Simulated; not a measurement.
Calculated with an electronic-structure code (gas phase, PBE0-D4/def2-TZVP geometries, no zero-point term in ΔE). CCSD(T)/CBS is the MP2 limit (def2-TZVPP, def2-QZVPP) plus CCSD(T) − MP2 in def2-TZVPP, frozen cores. This one scheme is used for every species. Functionals use def2-TZVPP. B3LYP here is the variant with VWN-RPA as its local correlation; programs differ in this.

Consider the hydrogenolysis of a C–C bond: `BC1(C)CC1` + H₂ → `BC1CC1` + CH₄.

`BC1(C)CC1`:

```xyz
14

B    -0.915   -0.277   -1.399
C    -0.157   -0.120   -0.088
C    -0.697   -0.695    1.200
C     1.362    0.005   -0.195
C     0.575    1.229    0.023
H    -1.988   -0.809   -1.449
H    -0.434    0.160   -2.408
H    -1.704   -0.324    1.406
H    -0.065   -0.434    2.054
H    -0.752   -1.786    1.150
H     1.821   -0.153   -1.163
H     1.915   -0.402    0.643
H     0.475    1.939   -0.788
H     0.565    1.668    1.014
```

H₂:

Z-matrix (Å, degrees):
```
H
H 1 0.746
```

`BC1CC1`:

Z-matrix (Å, degrees):
```
C
C 1 1.534
C 1 1.532 2 57.2
B 1 1.518 2 117.3 3 106.9
H 1 1.085 2 114.1 3 -104.2
H 2 1.082 1 117.2 3 -109.5
H 2 1.083 1 115.5 3 110.2
H 3 1.083 1 115.6 2 -110.1
H 3 1.082 1 117.2 2 109.6
H 4 1.201 1 118.6 2 -33.4
H 4 1.198 1 122.4 2 146.4
```

CH₄:

```xyz
5

C     0.000    0.000    0.000
H    -0.693   -0.828   -0.148
H     0.525    0.206   -0.932
H     0.722   -0.264    0.772
H    -0.554    0.886    0.309
```

```json
{"level": "PBE-D4", "ΔE (eV)": "-0.66"}
{"level": "r2SCAN-D4", "ΔE (eV)": "-0.69"}
{"level": "PBE0-D4", "ΔE (eV)": "-0.69"}
{"level": "B2PLYP", "ΔE (eV)": "-0.76"}
{"level": "B3LYP", "ΔE (eV)": "-0.83"}
{"level": "CCSD/def2-TZVPP", "ΔE (eV)": "-0.72"}
{"level": "MP2/def2-QZVPP", "ΔE (eV)": "-0.62"}
{"level": "HF/CBS(def2)", "ΔE (eV)": "-0.92"}
```

Task: What does CCSD(T)/CBS give? (Estimate.)

Result: Computed: -0.66 eV. The listed levels differ from it by 0.00, -0.03, -0.03, -0.10, -0.17, -0.06, 0.04, -0.26 eV.

Largest T1 diagnostic among the species: 0.010.

In def2-TZVPP, CCSD(T) changes the Hartree–Fock value by +0.25 eV (the triples alone add +0.05 eV) and MP2 changes it by +0.30 eV. The D4 term adds +0.11 eV with B3LYP and +0.06 eV with PBE0; it sums over pairs of atoms, weighted by their polarisabilities, and B3LYP, whose exchange is more repulsive, gets the larger term.

CCSD(T)/CBS has its own doubt, a few kJ/mol and more with outer-core shells, so smaller differences from it don't rank the levels.

Wall-clock times of runs on species here (2 to 14 atoms): PBE-D4/def2-TZVPP single point (4 runs), 0.1 to 3.2 s each on 2 to 4 threads; PBE0-D4/def2-TZVPP single point (4 runs), 0.05 to 3.3 s each on 2 to 4 threads; CCSD(T)/def2-QZVPP single point (2 runs), 0.15 to 4.8 s each on 2 threads; r2SCAN-D4/def2-TZVPP single point (4 runs), 0.2 to 6 s each on 2 to 4 threads; MP2/def2-QZVPP single point (2 runs), 28 to 31 s each on 2 to 4 threads; CCSD(T)/def2-TZVPP single point (4 runs), 0.1 s to 3.4 min each on 2 to 4 threads. The processor was Arm Neoverse V1 (where recorded). Some hosts were shared, so the times are rough. The program was a development build.
